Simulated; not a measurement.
```xyz
13

C     1.6562    0.7130    1.4833
C     0.1974    0.4976    1.7646
N    -0.6319   -0.1544    1.0953
In   -0.7222   -1.2586   -0.6165
C    -1.3952   -0.1824   -2.3456
H     2.2617    0.3412    2.3164
H     1.9586    0.2051    0.5648
H     1.8710    1.7828    1.3915
H    -0.1427    0.9968    2.6923
H    -0.5235   -2.9511   -0.3909
H    -2.3123   -0.6245   -2.7382
H    -0.6371   -0.2256   -3.1299
H    -1.5799    0.8600   -2.0873
```

Charge 0, multiplicity 1. In: def2 effective core potential.

Q: List the ωB97M-V/def2-TZVPP orbital energies in eV (the Gaussian-basis code of the program). (An estimate is asked.)

A: Computed: Occupied: -393.70, -282.47, -281.36, -281.02, -130.78, -87.27, -86.95, -86.92, -27.20, -23.84, -23.75, -23.55, -23.54, -23.50, -22.77, -21.38, -17.95, -15.00, -14.68, -14.36, -13.55, -13.48, -13.12, -11.76, -11.12, -9.75, -8.22. Lowest empty: 0.34, 1.37, 1.74, 2.35, 2.53, 2.86, 3.33, 4.02.

Wall-clock times of runs on this molecule (13 atoms): B97M-V/def2-TZVPP single point, 6 s; wB97M-V/def2-TZVPP single point, 8.5 s. They ran on 4 threads of Intel Xeon 6975P-C. The hosts were shared with other jobs. The program was a development build.
